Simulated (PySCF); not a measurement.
**Molecular orbitals of AtPb⁺**

r²SCAN0 at R = 2.780 Å; basis At cc-pVDZ-PP with ECP60, Pb cc-pVDZ-PP with ECP60; scalar-relativistic core potentials; PySCF 2.14. State: ¹Σ⁺ (singlet), closed shell. Only the outer orbitals are listed, counted within each symmetry, core potentials removing the inner ones.

| orbital | occ. | ε (eV) | on At (%) | main shells (%) |
| --- | --- | --- | --- | --- |
| 7σ | 2 | -26.59 | 93 | 93 At s |
| 8σ | 2 | -20.27 | 11 | 88 Pb s |
| 9σ | 2 | -13.49 | 63 | 62 At p, 30 Pb p |
| 5π | 2 | -12.74 | 88 | 88 At p, 10 Pb p |
| 5π | 2 | -12.74 | 88 | 88 At p, 10 Pb p |
| 6π | 0 | -8.37 | 11 | 89 Pb p, 11 At p |
| 6π | 0 | -8.37 | 11 | 89 Pb p, 11 At p |
| 10σ | 0 | -6.02 | 27 | 71 Pb p, 26 At p |

Q: Which are the highest filled and the lowest empty level, where do they sit, and how wide is the gap?

A: Highest filled 5π at -12.74 eV (in %: 88 At p, 10 Pb p); lowest empty 6π at -8.37 eV (in %: 89 Pb p, 11 At p); the gap at r²SCAN0 is 4.37 eV.

The bond order (Mayer) is 1.66 and the ⟨S²⟩ is 0.000. The charge on At (Mulliken, basis-dependent) is 0.07, the charge on At (Löwdin, basis-dependent) is 0.17 and the dipole moment (positive dipole points towards Pb; it is taken about the centre of mass and depends on that origin) is 4.87 D.

These are scalar-relativistic numbers at best; spin–orbit coupling would shift them, the dissociation energy most.
